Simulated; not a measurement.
Input (PBE0/STO-3G):

Input:
```yaml
crystal:
  periodic: [false, false, false]
  atoms:
    - {symbol: Ga, position_ang: [0.39713029, -0.00459403, 0.42121933]}
    - {symbol: Cl, position_ang: [0.98926004, 0.33117172, -1.65455401]}
    - {symbol: Cl, position_ang: [-1.71343880, -0.32279437, 0.88644818]}
basis:
  gaussian:
    orbitals: STO-3G
hamiltonian:
  xc: {name: PBE0}
magnetization: {spin_polarized: true, initial_magnetization: 1}
```

End of the output:

```
integrals: 0.01 GiB planned
371 factors; integrals over basis functions are off by at most 1.2e-5 eV
mean field: 0.18 GiB planned
mean field evaluation 1: about -76084.2749 eV, gradient 1.2e2 eV
mean field evaluation 2: about -76386.5410 eV, gradient 5.4e1 eV
mean field evaluation 4: about -76521.9672 eV, gradient 1.3e1 eV
mean field evaluation 8: about -76518.7998 eV, gradient 1.6e1 eV
mean field evaluation 16: about -76523.9963 eV, gradient 5.9e-2 eV
mean field evaluation 32: about -76084.2749 eV, gradient 1.2e2 eV
mean field evaluation 64: about -76524.5769 eV, gradient 2.9e0 eV
mean field -76524.89693223 eV, -2812.2380918212 hartree, gradient 5.5e-6 eV, S^2 0.754552; 6 other end points of the search recorded, 0 dependent functions left out
reference -76524.89694541 eV, -2812.2380923058 hartree; 33, 32 occupied and 3, 4 virtual orbitals, 371 factors
Total energy: -76524.89694541 eV, -2812.2380923058 hartree
```

It need not be the lowest isomer of its formula.
